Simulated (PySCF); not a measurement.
Compound: 2-chlorobenzylamine, C₇H₈ClN.
Atom-mapped SMILES: `[NH2:1][CH2:2][c:3]1[cH:4][cH:5][cH:6][cH:7][c:8]1[Cl:9]`

Structure used (GFN2-xTB), in Å, numbered top down from 1:
```xyz
17
C7H8ClN angstrom
N      2.3152    0.3989    1.1939
C      1.8269    0.6173   -0.1601
C      0.3936    0.1825   -0.3575
C      0.0977   -1.0307   -0.9680
C     -1.2059   -1.4770   -1.0913
C     -2.2474   -0.7096   -0.5990
C     -1.9812    0.5017    0.0142
C     -0.6710    0.9341    0.1335
Cl    -0.3746    2.4556    0.9166
H      1.7871    0.9657    1.8493
H      2.1929   -0.5741    1.4564
H      2.4756    0.0586   -0.8398
H      1.9320    1.6826   -0.3812
H      0.9103   -1.6305   -1.3523
H     -1.4077   -2.4227   -1.5712
H     -3.2673   -1.0508   -0.6897
H     -2.7831    1.1102    0.4026
```

Probes without a nucleus sit at each ring's centroid and 1 Å off its mean plane on both sides; NICS is minus the shielding there, NICSzz its component along the normal. Level: GIAO PBE0/pcSseg-1 (PySCF, non-relativistic, gas phase) on the GFN2-xTB geometry, one conformer.

Ring bond lengths (Å), with Mayer bond orders in brackets: C3–C4 1.390 (1.41), C4–C5 1.383 (1.45), C5–C6 1.384 (1.43), C6–C7 1.384 (1.43), C7–C8 1.385 (1.39), C8–C3 1.393 (1.29).

Give the NICS values of each ring in ppm.

```csv
ring,type,NICS(0),"NICS(1), two faces","NICS(1)zz, two faces",rms pucker (Å),"centre to ring atoms, mean (Å)"
C3–C4–C5–C6–C7–C8,6-membered carbocycle; formal bonds all aromatic,-9.1,-11.1 / -11.2,-27.0 / -27.4,0.00,1.39
```

What do they say, and how far can they be read as aromaticity?

- C3–C4–C5–C6–C7–C8: mean NICS(1)zz -27.2 ppm, shielded. The ring is flat and has no four-coordinate atom; by the NICS criterion it is aromatic.

And the bond-length index? Use HOMA with the parameters of Krygowski (1993).

- C3–C4–C5–C6–C7–C8: HOMA 1.00 = 1 − EN − GEO, with mean bond length 1.386 Å, EN = α(Ropt − mean)² = 0.001 and GEO = α × variance = 0.003. The geometric and the magnetic index point the same way.

What field does 9.4 T along the ring normal induce along that normal at the first NICS(1) probe listed for ring C3–C4–C5–C6–C7–C8, 1 Å off the ring?

NICSzz × B0 = -27.0 ppm × 9.4 T = -254 μT, against the applied field.

List the ring angles and the Hirshfeld charges of the ring atoms.

- C3–C4–C5–C6–C7–C8: C3 117.6° (-0.010 e), C4 121.4° (-0.049 e), C5 119.9° (-0.049 e), C6 119.9° (-0.046 e), C7 119.6° (-0.059 e), C8 121.6° (+0.012 e); sum 720.0° against 720° for a flat convex ring.

Time and hardware: the PBE0/pcSseg-1 NMR shielding run behind this (17 atoms in its input) took 26 s of wall time on one thread (processor not recorded).
